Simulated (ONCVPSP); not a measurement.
Sr (Z = 38): ONCV pseudisation with LDA (Perdew-Wang 92), scalar-relativistic reference atom.

The input file (ONCVPSP 4.0.1):

```
# ATOM AND REFERENCE CONFIGURATION
# atsym  z   nc   nv     iexc    psfile
  Sr 38.00    6    3  -001012      upf
#
#   n    l    f
    1    0    2.00
    2    0    2.00
    2    1    6.00
    3    0    2.00
    3    1    6.00
    3    2   10.00
    4    0    2.00
    4    1    6.00
    5    0    1.75
#
# PSEUDOPOTENTIAL AND OPTIMIZATION
# lmax
    2
#
#   l,   rc,      ep,       ncon, nbas, qcut
    0    2.40    0.00    4    6    4.10
    1    2.45    0.00    3    6    5.40
    2    2.55    0.23    4    9    4.20
#
# LOCAL POTENTIAL
# lloc, lpopt,  rc(5),   dvloc0
    4    5    1.75    2.00
#
# VANDERBILT-KLEINMAN-BYLANDER PROJECTORs
# l, nproj, debl
    0    3    3.10
    1    2    2.40
    2    2    0.90
#
# MODEL CORE CHARGE
# icmod, fcfact, rcfact
    2    0.70    0.80
#
# LOG DERIVATIVE ANALYSIS
# epsh1, epsh2, depsh
   -3.00    5.00    0.02
#
# OUTPUT GRID
# rlmax, drl
    6.00    0.01
#
# TEST CONFIGURATIONS
# ncnf
    4
# nvcnf
#   n    l    f
    3
    4    0    2.00
    4    1    6.00
    5    0    2.00
#
    3
    4    0    2.00
    4    1    6.00
    5    0    1.00
#
    3
    4    0    2.00
    4    1    6.00
    5    0    0.00
#
    4
    4    0    2.00
    4    1    6.00
    5    0    1.00
    4    2    1.00
#
```

Command:

```bash
oncvpsp.x < Sr.dat > Sr.out
```

Resulting log (shortened: citation, most of the input echo, consistency checks and plot data are left out):

```
ONCVPSP  (Optimized Norm-Conservinng Vanderbilt PSeudopotential)
scalar-relativistic version 4.0.1

#   n    l    f        energy (Ha)
    1    0    2.00    -5.8484330E+02
    2    0    2.00    -7.9255011E+01
    2    1    6.00    -7.0489647E+01
    3    0    2.00    -1.2281337E+01
    3    1    6.00    -9.4532125E+00
    3    2   10.00    -4.7671455E+00
    4    0    2.00    -1.5580603E+00
    4    1    6.00    -8.9410714E-01
    5    0    1.75    -1.7688223E-01

Reference configufation results
  iterations    21
  all-electron total energy (Ha)   -3.17577719D+03

Begin loop to  construct optimized pseudo wave functions
and semi-local pseudopoentials for all angular momenta

   Wellstate for l =  0  n =  7
     eigenvalue =   2.9231
     asymptotic potential =   3.4231
     half-point radius =  3.9339

Calculating optimized projector #   1

 for l=   0

    Fraction of norm inside rc  0.969805
    Optimizing pswf for qcut=   4.10 a_B^-1,  ecut=   8.39 Ha
    Residual kinetic energy error=  5.97D-05 Ha

    Energy error per electron        Cutoff
         Ha          eV             Ha
         0.01000     0.27211        2.68
         0.00100     0.02721        4.18
         0.00010     0.00272        7.79
         0.00001     0.00027       13.88

Calculating optimized projector #   2

 for l=   0

    Fraction of norm inside rc  0.084127
    Optimizing pswf for qcut=   4.10 a_B^-1,  ecut=   8.39 Ha
    Residual kinetic energy error=  1.68D-04 Ha

    Energy error per electron        Cutoff
         Ha          eV             Ha
         0.01000     0.27211        2.23
         0.00100     0.02721        4.86
         0.00010     0.00272        9.47
         0.00001     0.00027       18.37

Calculating optimized projector #   3

 for l=   0

    Fraction of norm inside rc  0.149895
    Optimizing pswf for qcut=   4.10 a_B^-1,  ecut=   8.39 Ha
    Residual kinetic energy error=  1.18D-02 Ha

    Energy error per electron        Cutoff
         Ha          eV             Ha
         0.01000     0.27211        8.57
         0.00100     0.02721       18.39
         0.00010     0.00272       24.30
         0.00001     0.00027       27.42

   Wellstate for l =  1  n =  6
     eigenvalue =   1.5059
     asymptotic potential =   2.0059
     half-point radius =  3.9765

Calculating optimized projector #   1

 for l=   1

    Fraction of norm inside rc  0.919266
    Optimizing pswf for qcut=   5.40 a_B^-1,  ecut=  14.60 Ha
    Residual kinetic energy error=  4.34D-08 Ha

    Energy error per electron        Cutoff
         Ha          eV             Ha
         0.01000     0.27211        6.04
         0.00100     0.02721        8.11
         0.00010     0.00272        9.94
         0.00001     0.00027       11.37

Calculating optimized projector #   2

 for l=   1

    Fraction of norm inside rc  0.241900
    Optimizing pswf for qcut=   5.40 a_B^-1,  ecut=  14.60 Ha
    Residual kinetic energy error=  4.45D-06 Ha

    Energy error per electron        Cutoff
         Ha          eV             Ha
         0.01000     0.27211        6.31
         0.00100     0.02721        8.71
         0.00010     0.00272       10.69
         0.00001     0.00027       12.22

WARNING wellstate: moderately localized bound state found for n= 4 l=  2
WARNING scattering state with energy  0.05000000
WARNING will be used for the first projector

   Wellstate for l =  2  n =  5
     eigenvalue =   0.0500
     asymptotic potential =   0.5500
     half-point radius = 16.9913

   Wellstate for l =  2  n =  6
     eigenvalue =   0.9500
     asymptotic potential =   1.4500
     half-point radius =  6.0089

Calculating optimized projector #   1

 for l=   2

    Fraction of norm inside rc  0.120435
    Optimizing pswf for qcut=   4.20 a_B^-1,  ecut=   8.82 Ha
    Residual kinetic energy error=  8.67D-05 Ha

    Energy error per electron        Cutoff
         Ha          eV             Ha
         0.01000     0.27211        4.61
         0.00100     0.02721        6.81
         0.00010     0.00272        9.10
         0.00001     0.00027       36.27

Calculating optimized projector #   2

 for l=   2

    Fraction of norm inside rc  0.138413
    Optimizing pswf for qcut=   4.20 a_B^-1,  ecut=   8.82 Ha
    Residual kinetic energy error=  1.18D-03 Ha

    Energy error per electron        Cutoff
         Ha          eV             Ha
         0.01000     0.27211        6.83
         0.00100     0.02721        9.01
         0.00010     0.00272       16.36
         0.00001     0.00027       46.82

Construct Vanderbilt / Kleinmman-Bylander projectors

B matrix Hermiticity error, ll=   0
   1   2    8.0484E-05
   1   3    3.4972E-04
   2   3   -1.0482E-04

  Orthonormal projector coefficients  3.8122E+00  5.7941E-01 -3.6363E-01

B matrix Hermiticity error, ll=   1
   1   2   -1.8512E-04

  Orthonormal projector coefficients  6.2130E-01 -3.6962E-01

B matrix Hermiticity error, ll=   2
   1   2    2.0045E-05

  Orthonormal projector coefficients -1.1387E+00 -4.7105E-01

Model core correction analysis
  based on d2Exc/dn_idn_j

d2excae - all-electron derivatives

   -2.993252D-02   -2.661297D-02   -2.451362D-03
   -2.661310D-02   -2.579393D-02   -3.916847D-03
   -2.451222D-03   -3.916029D-03   -2.749748D-02

d2excps - pseudofunction derivatives with no core correction

   -4.234199D-02   -3.160522D-02   -3.655857D-03
   -3.160628D-02   -3.002956D-02   -4.312431D-03
   -3.656173D-03   -4.311648D-03   -2.760866D-02

rms 2nd derivative error    5.000200E-03

amplitude prefactor, scale prefactor
   19.5960    1.0818

d2excps - pseudofunction derivatives with core correction

   -2.678284D-02   -2.495107D-02   -2.295475D-03
   -2.495086D-02   -2.633990D-02   -3.777529D-03
   -2.295301D-03   -3.776705D-03   -2.748679D-02

rms 2nd derivative error    1.326277E-03

Pseudoatom total energy  -31.380604

Diagnostic tests using Vanderbilt-Kleinman-Bylander pseudopotentials
  1 or more projectors used as specified by nproj input data

   l    rcore       rmatch      e in        delta e   norm test  slope test

   0   2.4137670   2.4870542  -1.5580603   0.0000006   1.0001070   1.0000989
   0   2.4137670   2.4870542  -0.1768822   0.0000007   1.0000158   1.0000128
   0   2.4137670   2.4870542   2.9231178   0.0000047   1.0002476   1.0002476

   1   2.4574760   2.5320903  -0.8941071  -0.0000012   1.0000663   1.0000672
   1   2.4574760   2.5320903   1.5058929   0.0000340   1.0000820   1.0000820

   2   2.5625666   2.6403716   0.0500000   0.0000002   1.0000559   1.0000559
   2   2.5625666   2.6403716   0.9500000   0.0000042   1.0001229   1.0001229

 Testing for bound ghosts
   n   l    E NL Schr. Eq   E Basis Diag.   E Cutoff

   1   0       -1.558060       -1.558057     32.74
   2   0       -0.176881       -0.159087     32.74

   2   1       -0.894108       -0.894095     25.83

   3   2       -0.098821       -0.092814     67.62

 Testing for highly-localized positive-energy ghosts
       l    <radius>/rc     E Basis Diag.   E Cutoff

Test configuration 0

   n   l     f        eae           eps        diff
   1   0  2.0000 -584.84330192
   2   0  2.0000  -79.25501077
   2   1  6.0000  -70.48964686
   3   0  2.0000  -12.28133696
   3   1  6.0000   -9.45321250
   3   2 10.0000   -4.76714555
   4   0  2.0000   -1.55806027   -1.55805972    5.57D-07
   4   1  6.0000   -0.89410714   -0.89410830   -1.16D-06
   5   0  1.7500   -0.17688223   -0.17688150    7.37D-07

    Total energies and differences
      AE_ref= -3.17577719D+03  AE_tst= -3.17577719D+03  dif=  0.00D+00
      PS_ref= -3.13806035D+01  PS_tst= -3.13806035D+01  dif=  2.70D-13
      PSP excitation error= -2.70D-13

Test configuration 1

   n   l     f        eae           eps        diff
   1   0  2.0000 -584.78834043
   2   0  2.0000  -79.20011505
   2   1  6.0000  -70.43474962
   3   0  2.0000  -12.22651261
   3   1  6.0000   -9.39839293
   3   2 10.0000   -4.71233249
   4   0  2.0000   -1.50373293   -1.50362412    1.09D-04
   4   1  6.0000   -0.84008741   -0.84007910    8.31D-06
   5   0  2.0000   -0.13381919   -0.13381528    3.91D-06

    Total energies and differences
      AE_ref= -3.17577719D+03  AE_tst= -3.17581598D+03  dif= -3.88D-02
      PS_ref= -3.13806035D+01  PS_tst= -3.14194010D+01  dif= -3.88D-02
      PSP excitation error=  2.00D-06

Test configuration 2

   n   l     f        eae           eps        diff
   1   0  2.0000 -585.02765293
   2   0  2.0000  -79.43902552
   2   1  6.0000  -70.67367173
   3   0  2.0000  -12.46498814
   3   1  6.0000   -9.63684044
   3   2 10.0000   -4.95074170
   4   0  2.0000   -1.73925775   -1.73979776   -5.40D-04
   4   1  6.0000   -1.07384072   -1.07390797   -6.72D-05
   5   0  1.0000   -0.31539659   -0.31543273   -3.61D-05

    Total energies and differences
      AE_ref= -3.17577719D+03  AE_tst= -3.17559333D+03  dif=  1.84D-01
      PS_ref= -3.13806035D+01  PS_tst= -3.11967213D+01  dif=  1.84D-01
      PSP excitation error= -2.29D-05

Test configuration 3

   n   l     f        eae           eps        diff
   1   0  2.0000 -585.31163516
   2   0  2.0000  -79.72224872
   2   1  6.0000  -70.95691401
   3   0  2.0000  -12.74738108
   3   1  6.0000   -9.91918014
   3   2 10.0000   -5.23301236
   4   0  2.0000   -2.01607333   -2.01791230   -1.84D-03
   4   1  6.0000   -1.34709077   -1.34738095   -2.90D-04

    Total energies and differences
      AE_ref= -3.17577719D+03  AE_tst= -3.17518260D+03  dif=  5.95D-01
      PS_ref= -3.13806035D+01  PS_tst= -3.07858643D+01  dif=  5.95D-01
      PSP excitation error= -1.54D-04

Test configuration 4

   n   l     f        eae           eps        diff
   1   0  2.0000 -584.75464102
   2   0  2.0000  -79.16191534
   2   1  6.0000  -70.39694142
   3   0  2.0000  -12.18876329
   3   1  6.0000   -9.36060578
   3   2 10.0000   -4.67418890
   4   0  2.0000   -1.46654189   -1.46941843   -2.88D-03
   4   1  6.0000   -0.80574007   -0.80682753   -1.09D-03
   5   0  1.0000   -0.12543241   -0.12550876   -7.63D-05
   4   2  1.0000   -0.03688721   -0.03684404    4.32D-05

    Total energies and differences
      AE_ref= -3.17577719D+03  AE_tst= -3.17573005D+03  dif=  4.71D-02
      PS_ref= -3.13806035D+01  PS_tst= -3.13333668D+01  dif=  4.72D-02
      PSP excitation error= -1.01D-04
```

The run took about 7.4 s on one core of a shared server CPU.
